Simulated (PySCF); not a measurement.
NMR problem set

[PySCF 2.14.0 with density-fitted response routines: structure optimised with GFN2-xTB; shieldings: GIAO PBE0/pcSseg-1; equivalent nuclei averaged; in vacuum; single conformer; no relativistic terms]

Chemical shifts δ = σref − σ; 1H and 13C vs TMS, all at this level. Splittings of carbon signals by F and P are missing where no couplings were computed. Where no couplings were computed, multiplicities follow the n + 1 count of equivalent neighbours, and m marks all less simple cases (inequivalent or close neighbours, rings, F or P nearby). Shifts are as computed. Against solution values, carbons near 30 ppm lie about +3 ppm off and those near 130 ppm about +5 ppm. Of 1211 compounds with measured shifts, 218 miss one by over three times the rms of a fit or turn the order of signals round; such compounds aren't used in these exercises.

Task: C6H8P2. 1H NMR (400 MHz, computed): δ 9.79 (m, 1H), 9.62 (m, 1H), 9.60 (m, 1H), 3.18 (m, 2H), 1.40 (t, 3H). 13C{1H} NMR (computed): δ 190.7 (C), 169.0 (CH), 164.9 (CH), 163.6 (CH), 42.4 (CH2), 26.5 (CH3). Give a structure.

Result: `CCc1cpccp1`. 6 carbon signals for 6 carbons: no two carbons are equivalent. Carbon types of the structure: 1 × C, 3 × CH, 1 × CH2, 1 × CH3, which accounts for all hydrogens. δC 190.7: substituted aromatic carbon. δC 169.0, 164.9, 163.6: aromatic CH. δC 42.4: sp3 CH2 on an aromatic ring; a saturated carbon with 2 carbon neighbours and no heteroatom attached. δH 9.79, 9.62, 9.60: hydrogen on an aromatic CH; the ring current deshields protons in the ring plane.

The data come from this structure; uniqueness wasn't tested.

Task: C5H8F2O2. 1H NMR (500 MHz, computed): δ 6.64 (m, 1H), 5.56 (s, 2H), 3.82 (q, 2H), 1.36 (t, 3H). 13C{1H} NMR (computed): δ 165.5 (C), 127.6 (CH), 97.0 (CH2), 70.3 (CH2), 17.3 (CH3). Give a structure.

Result: SMILES CCOCO/C(F)=C/F. Rings plus π bonds: 1 (no ring in the answer). 5 carbon signals for 5 carbons: no two carbons are equivalent. Carbon types of the structure: 1 × C, 1 × CH, 2 × CH2, 1 × CH3, which accounts for all hydrogens. δC 165.5: alkene carbon bearing oxygen; an sp2 carbon further deshielded by the attached heteroatom. δC 127.6: β carbon of an enol-ether or enamine type C=C. δC 97.0: sp3 carbon bearing two oxygens; 2 electronegative neighbours deshield it. δC 70.3: sp3 CH2 bonded to O; pulled downfield by the heteroatom.

The shifts were computed for this structure.

Task: C6H8P2. 1H NMR (400 MHz, computed): δ 7.71 (m, 2H), 7.42 (m, 2H), 4.12 (m, 4H). 13C{1H} NMR (computed): δ 142.7 (C), 137.9 (CH), 134.2 (CH). What is it?

Result: 1,2-phenylenebisphosphine (SMILES Pc1ccccc1P). 3 carbon signals for 6 carbons: some carbons are equivalent by symmetry or fast rotation. Carbon types of the structure: 2 × C, 4 × CH, leaving 4 H on heteroatoms. δC 142.7: substituted aromatic carbon. δC 137.9, 134.2: aromatic CH; the aromatic region. δH 7.71, 7.42: hydrogen on an aromatic CH; ring-current deshielding. δH 4.12: hydrogen on a phosphorus bonded to C.

The shifts were computed for this structure.

Timing: 3 timed runs behind this (PBE0/pcSseg-1 NMR shielding; inputs of 16 to 17 atoms) needed 30 to 92 s of wall time each, on one thread of Arm Neoverse V2 (where recorded). Some hosts were shared, so the times are rough.
